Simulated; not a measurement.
The numbers below are computed, except where a source is named.
Th XI, 80 electrons, occupied as [Hg]. Level of theory: scalar-relativistic Kohn-Sham, PBE, spin-polarised, spherical densities, finite nucleus; Fermi nuclear charge, rms radius 5.7848 fm (a radial shooting solver on a logarithmic mesh with Libxc functionals).

Radial electron density D(r) = 4 pi r^2 rho(r):

| r (bohr) | D(r) (e/bohr) |
|---|---|
| 0.002031 | 47.53 |
| 0.002346 | 55.76 |
| 0.002709 | 64.82 |
| 0.003129 | 74.59 |
| 0.003613 | 84.82 |
| 0.004173 | 95.15 |
| 0.004819 | 105.1 |
| 0.00561 | 114.6 |
| 0.006479 | 121.8 |
| 0.007483 | 126.8 |
| 0.008642 | 129.0 |
| 0.009981 | 128.3 |
| 0.01153 | 125.1 |
| 0.01331 | 120.3 |
| 0.01537 | 115.8 |
| 0.01775 | 113.6 |
| 0.0205 | 115.9 |
| 0.02368 | 123.9 |
| 0.02735 | 137.4 |
| 0.03158 | 153.5 |
| 0.03648 | 167.9 |
| 0.04212 | 175.4 |
| 0.04865 | 172.8 |
| 0.05618 | 161.3 |
| 0.06489 | 147.2 |
| 0.07494 | 139.0 |
| 0.08654 | 142.6 |
| 0.09995 | 155.6 |
| 0.1154 | 167.0 |
| 0.1333 | 164.4 |
| 0.154 | 144.7 |
| 0.1778 | 118.3 |
| 0.2053 | 102.1 |
| 0.2371 | 104.2 |
| 0.2739 | 115.6 |
| 0.3163 | 118.7 |
| 0.3653 | 104.0 |
| 0.4218 | 77.79 |
| 0.4872 | 54.10 |
| 0.5672 | 40.74 |
| 0.655 | 36.54 |
| 0.7564 | 33.45 |
| 0.8736 | 27.60 |
| 1.009 | 19.82 |
| 1.165 | 12.55 |
| 1.346 | 7.171 |
| 1.554 | 3.694 |
| 1.795 | 1.655 |
| 2.073 | 0.6075 |
| 2.394 | 0.1703 |
| 2.765 | 0.03392 |
| 3.193 | 0.004497 |
| 3.687 | 0.0003727 |

D(r) has 4 maxima, at r = 0.00899, 0.0438, 0.122, 0.304 bohr, and minima at 0.0179, 0.0774, 0.215 bohr, inside which lie 1.85, 10.89, 30.02 electrons.

Cost: the calculation behind this took 0.23 s (wall time) on one thread (processor not recorded).
